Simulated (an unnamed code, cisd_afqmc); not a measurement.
System: SiNH4, charge 0, doublet.
wB97X-D3(BJ)/def2-SVP geometry:
```
N
H 1 1.0187
H 1 1.2782 2 104.67
H 3 0.9311 1 173.71 2 0.00
Si 1 1.6789 2 128.76 3 180.00
H 5 1.5252 1 98.17 2 -180.00
```
Charge 0, spin multiplicity 2.

Total energies in cc-pV(T+d)Z, 13 correlated electrons, 6 frozen orbitals. Open shells are spin-unrestricted; no spin-orbit coupling. Correlated methods leave the cores frozen. No relativity. The Monte Carlo rows (phaseless AFQMC, CISD trial, step 0.005/hartree) carry one-sigma bars that omit the constraint's bias. Outlying blocks are dropped, and bars are widened where a walk drifts. Over all cases where full CI ran beside it in this data, AFQMC minus full CI had a median of +0.1 mEh and passed +0.4 mEh in a tenth of the cases. The UHF reference of H4NSi (saddle point or complex, doublet) is spin-contaminated (<S^2> up to 0.07 over the pure value in the sets run).

```json
[
 {"method": "HF", "program": "unnamed code", "energy (Eh)": "-345.60384", "minus AFQMC/CISD (mEh)": "388.0 ± 0.3"},
 {"method": "MP2", "program": "unnamed code", "energy (Eh)": "-345.93876", "minus AFQMC/CISD (mEh)": "53.1 ± 0.3"},
 {"method": "CCSD", "program": "unnamed code", "energy (Eh)": "-345.97375", "minus AFQMC/CISD (mEh)": "18.1 ± 0.3"},
 {"method": "CCSD(T)", "program": "unnamed code", "energy (Eh)": "-345.99031", "minus AFQMC/CISD (mEh)": "1.5 ± 0.3"},
 {"method": "AFQMC/CISD", "program": "cisd_afqmc", "energy (Eh)": "-345.9919 ± 0.0003", "minus AFQMC/CISD (mEh)": "0.0"}
]
```

The unnamed code is a quantum-chemistry and plane-wave program.
